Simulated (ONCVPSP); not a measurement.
# Building the ONCV potential for bismuth (PBE, scalar-relativistic).

ONCVPSP 4.0.1 was run on this input:

```
# ATOM AND REFERENCE CONFIGURATION
# atsym  z   nc   nv     iexc    psfile
  Bi 83.00   13    2        4      upf
#
#   n    l    f
    1    0    2.00
    2    0    2.00
    2    1    6.00
    3    0    2.00
    3    1    6.00
    3    2   10.00
    4    0    2.00
    4    1    6.00
    4    2   10.00
    4    3   14.00
    5    0    2.00
    5    1    6.00
    5    2   10.00
    6    0    2.00
    6    1    3.00
#
# PSEUDOPOTENTIAL AND OPTIMIZATION
# lmax
    1
#
#   l,   rc,      ep,       ncon, nbas, qcut
    0    2.05    0.00    4    7    4.10
    1    2.70    0.00    4    9    3.60
#
# LOCAL POTENTIAL
# lloc, lpopt,  rc(5),   dvloc0
    4    5    1.90    3.00
#
# VANDERBILT-KLEINMAN-BYLANDER PROJECTORs
# l, nproj, debl
    0    2    0.30
    1    2    3.40
#
# MODEL CORE CHARGE
# icmod, fcfact, rcfact
    2    0.55    0.65
#
# LOG DERIVATIVE ANALYSIS
# epsh1, epsh2, depsh
   -2.00    5.00    0.02
#
# OUTPUT GRID
# rlmax, drl
    6.00    0.01
#
# TEST CONFIGURATIONS
# ncnf
    4
# nvcnf
#   n    l    f
    2
    6    0    2.00
    6    1    2.00
#
    2
    6    0    2.00
    6    1    1.00
#
    2
    6    0    2.00
    6    1    0.00
#
    2
    6    0    1.00
    6    1    0.00
#
```

Command:

```bash
oncvpsp.x < Bi.dat > Bi.out
```

Resulting log (shortened: citation, most of the input echo, consistency checks and plot data are left out):

```
ONCVPSP  (Optimized Norm-Conservinng Vanderbilt PSeudopotential)
scalar-relativistic version 4.0.1

#   n    l    f        energy (Ha)
    1    0    2.00    -3.3327542E+03
    2    0    2.00    -5.9879428E+02
    2    1    6.00    -5.1208138E+02
    3    0    2.00    -1.4454215E+02
    3    1    6.00    -1.1977608E+02
    3    2   10.00    -9.4941820E+01
    4    0    2.00    -3.3177485E+01
    4    1    6.00    -2.5065335E+01
    4    2   10.00    -1.5804416E+01
    4    3   14.00    -5.6076719E+00
    5    0    2.00    -5.7986858E+00
    5    1    6.00    -3.5227282E+00
    5    2   10.00    -9.9525491E-01
    6    0    2.00    -5.3201880E-01
    6    1    3.00    -1.6798113E-01

Reference configufation results
  iterations    22
  all-electron total energy (Ha)   -2.15307709D+04

Begin loop to  construct optimized pseudo wave functions
and semi-local pseudopoentials for all angular momenta

WARNING wellstate: negative energy specified for n= 7 l=  0
WARNING scattering state with energy  0.25000000
WARNING will be used for the first projector

   Wellstate for l =  0  n =  7
     eigenvalue =   0.2500
     asymptotic potential =   0.7500
     half-point radius =  5.4504

Calculating optimized projector #   1

 for l=   0

    Fraction of norm inside rc  0.484701
    Optimizing pswf for qcut=   4.11 a_B^-1,  ecut=   8.45 Ha
    Residual kinetic energy error=  2.98D-04 Ha
 ERROR pspot:  first pseudo wave function has node,          program will stop
 ERROR pspot: try changing psp parameters for this l
```

The run stopped because the optimised pseudo-wave of the first projector has a node, so the radial equation cannot be inverted for a potential.

The run took about 0.44 s on one core of a shared server CPU.
